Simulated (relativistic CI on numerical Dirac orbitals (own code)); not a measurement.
Inner-shell lines of Ru¹⁸⁺

Calculated at this level of theory: Dirac-Coulomb-Breit CI, KLI orbitals optimised for each configuration, QED by a radiative potential, valence Slater integrals scaled by 0.85 (own radial code, finite nucleus).

Configuration list (outside the closed core 1s2 2s2 3s2 3p6): 2p6 3d8, 2p5 3d9, 2p5 3d8 4s, 2p5 3d8 4d. Levels of other configurations are missing.

The table holds the strongest lines. The upper levels have an inner-shell vacancy. Auger decay, open to those above the ionisation limit, is not computed, and radiative decays to configurations outside the model are missing too. Absolute energies can be off by a few tenths of a per cent, so close lines can change order. LS names give the leading component, which can be well under half, for lower levels too. Brackets number the levels in order of energy.

| E (eV) | Upper | Lower | A (s⁻¹) | gA (s⁻¹) |
| --- | --- | --- | --- | --- |
| 2586.7 | 2p5 3d9 3D°_2 [13] | 2p6 3d8 1D_2 [8] | 2.50e+13 | 1.25e+14 |
| 2587.7 | 2p5 3d9 1D°_2 [11] | 2p6 3d8 1D_2 [2] | 6.99e+13 | 3.49e+14 |
| 2589.5 | 2p5 3d9 3F°_4 [10] | 2p6 3d8 3F_4 [1] | 4.69e+13 | 4.22e+14 |
| 2589.7 | 2p5 3d9 3P°_1 [14] | 2p6 3d8 3P_1 [6] | 2.95e+13 | 8.85e+13 |
| 2590.3 | 2p5 3d9 3P°_1 [14] | 2p6 3d8 3P_0 [5] | 3.14e+13 | 9.42e+13 |
| 2590.8 | 2p5 3d9 3D°_2 [13] | 2p6 3d8 3P_2 [4] | 1.61e+13 | 8.04e+13 |
| 2591.5 | 2p5 3d9 3P°_0 [15] | 2p6 3d8 3P_1 [6] | 1.16e+14 | 1.16e+14 |
| 2591.6 | 2p5 3d9 1F°_3 [17] | 2p6 3d8 1G_4 [7] | 1.12e+14 | 7.87e+14 |
| 2592.2 | 2p5 3d9 3P°_1 [14] | 2p6 3d8 3P_2 [4] | 4.59e+13 | 1.38e+14 |
| 2594.3 | 2p5 3d9 3D°_2 [13] | 2p6 3d8 3F_3 [3] | 9.35e+13 | 4.67e+14 |
| 2594.4 | 2p5 3d9 3D°_1 [16] | 2p6 3d8 3P_2 [4] | 3.29e+13 | 9.88e+13 |
| 2594.4 | 2p5 3d9 3D°_3 [12] | 2p6 3d8 3F_4 [1] | 1.20e+14 | 8.39e+14 |
| 2598.0 | 2p5 3d9 3D°_1 [16] | 2p6 3d8 1D_2 [2] | 8.08e+13 | 2.42e+14 |
| 2598.5 | 2p5 3d9 1F°_3 [17] | 2p6 3d8 3F_3 [3] | 2.14e+13 | 1.50e+14 |
| 2602.4 | 2p5 3d9 1F°_3 [17] | 2p6 3d8 3F_4 [1] | 1.23e+13 | 8.61e+13 |
| 2708.6 | 2p5 3d9 3D°_1 [21] | 2p6 3d8 1S_0 [9] | 3.39e+13 | 1.02e+14 |
| 2713.1 | 2p5 3d9 3F°_2 [19] | 2p6 3d8 1D_2 [8] | 5.15e+13 | 2.58e+14 |
| 2714.1 | 2p5 3d9 3P°_2 [18] | 2p6 3d8 3P_1 [6] | 4.05e+13 | 2.02e+14 |
| 2714.4 | 2p5 3d9 3F°_3 [20] | 2p6 3d8 1G_4 [7] | 8.90e+13 | 6.23e+14 |
| 2716.5 | 2p5 3d9 3P°_2 [18] | 2p6 3d8 3P_2 [4] | 3.45e+13 | 1.73e+14 |
| 2720.0 | 2p5 3d9 3P°_2 [18] | 2p6 3d8 3F_3 [3] | 4.17e+13 | 2.08e+14 |
| 2720.7 | 2p5 3d9 3D°_1 [21] | 2p6 3d8 1D_2 [8] | 8.25e+13 | 2.48e+14 |
| 2721.3 | 2p5 3d9 3F°_3 [20] | 2p6 3d8 3F_3 [3] | 3.43e+13 | 2.40e+14 |
| 3006.4 | 2p5 3d8 4d 5D°_4 [113] | 2p6 3d8 3F_4 [1] | 9.98e+12 | 8.98e+13 |
| 3010.5 | 2p5 3d8 4d 1F°_3 [265] | 2p6 3d8 1G_4 [7] | 1.35e+13 | 9.48e+13 |
| 3010.8 | 2p5 3d8 4d 3G°_4 [190] | 2p6 3d8 3F_3 [3] | 9.36e+12 | 8.43e+13 |
| 3011.5 | 2p5 3d8 4d 3H°_4 [271] | 2p6 3d8 1G_4 [7] | 9.10e+12 | 8.19e+13 |
| 3012.6 | 2p5 3d8 4d 3G°_5 [167] | 2p6 3d8 3F_4 [1] | 8.03e+12 | 8.84e+13 |
| 3013.0 | 2p5 3d8 4d 3G°_3 [215] | 2p6 3d8 1D_2 [2] | 1.10e+13 | 7.73e+13 |
| 3014.4 | 2p5 3d8 4d 1P°_1 [326] | 2p6 3d8 1S_0 [9] | 3.78e+13 | 1.13e+14 |
| 3016.0 | 2p5 3d8 4d 1H°_5 [301] | 2p6 3d8 1G_4 [7] | 1.79e+13 | 1.96e+14 |
| 3017.8 | 2p5 3d8 4d 3G°_4 [312] | 2p6 3d8 1G_4 [7] | 1.09e+13 | 9.82e+13 |
| 3140.1 | 2p5 3d8 4d 3G°_5 [390] | 2p6 3d8 3F_4 [1] | 1.59e+13 | 1.75e+14 |
| 3140.5 | 2p5 3d8 4d 3F°_4 [395] | 2p6 3d8 3F_4 [1] | 1.06e+13 | 9.53e+13 |
| 3140.9 | 2p5 3d8 4d 3I°_5 [470] | 2p6 3d8 1G_4 [7] | 1.50e+13 | 1.64e+14 |

The calculation behind this took 1.4 s (wall time) on one thread (processor not recorded).
